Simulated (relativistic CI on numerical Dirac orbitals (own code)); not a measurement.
# Radial parameters of Cm XL

Calculated at this level of theory: Dirac-Coulomb-Breit CI, KLI orbitals optimised for each configuration, a model potential for QED, unscaled Slater integrals (own radial code, finite nucleus).

Slater integrals F^k, G^k are unscaled and averaged over j, outside the closed core [Ar] 3d10; ζ comes from projecting the Hamiltonian with its Breit term on Σ l·s of the shell.

- 4s2 4p6 4d10 4f11: F^2(4f,4f) = 345610, F^4(4f,4f) = 225390, F^6(4f,4f) = 164860, ζ(4f) = 36255 cm⁻¹; <r>(4f) = 0.3038, <r^2>(4f) = 0.1057 (bohr units).
- 4s2 4p6 4d9 4f12: ζ(4d) = 186450, F^2(4f,4f) = 345130, F^4(4f,4f) = 225060, F^6(4f,4f) = 164610, F^2(4d,4f) = 312770, F^4(4d,4f) = 203170, G^1(4d,4f) = 327270, G^3(4d,4f) = 223150, G^5(4d,4f) = 163160, ζ(4f) = 36019 cm⁻¹; <r>(4d) = 0.3205, <r^2>(4d) = 0.1177, <r>(4f) = 0.3041, <r^2>(4f) = 0.106 (bohr units).
- 4s2 4p6 4d10 4f10 5s: F^2(4f,4f) = 348090, F^4(4f,4f) = 227120, F^6(4f,4f) = 166160, ζ(4f) = 36837, G^3(4f,5s) = 48281 cm⁻¹; <r>(4f) = 0.302, <r^2>(4f) = 0.1044, <r>(5s) = 0.5403, <r^2>(5s) = 0.3258 (bohr units).

Averages of the first 10 configurations, taken without configuration mixing, which lowers the lowest level and can move excited configurations by several eV; other configurations of the list can lie among them:

```
       Configuration  Parity  States  Average energy above the lowest level (eV)
   4s2 4p6 4d10 4f11     odd     364                                        29.8
    4s2 4p6 4d9 4f12    even     910                                       430.1
4s2 4p6 4d10 4f10 5s    even    2002                                       305.5
    4s2 4p6 4d8 4f13     odd     630                                       833.6
4s2 4p6 4d10 4f9 5s2     odd    2002                                       595.6
4s2 4p6 4d10 4f10 5p     odd    6006                                       457.4
   4s2 4p5 4d10 4f12     odd     546                                       855.0
4s2 4p6 4d10 4f10 5d    even   10010                                       628.6
    4s 4p6 4d10 4f12    even     182                                      1244.2
   4s2 4p4 4d10 4f13     odd     210                                      1681.1
```

Time and hardware: the calculation behind this took 3 s (wall time) on one thread (processor not recorded).
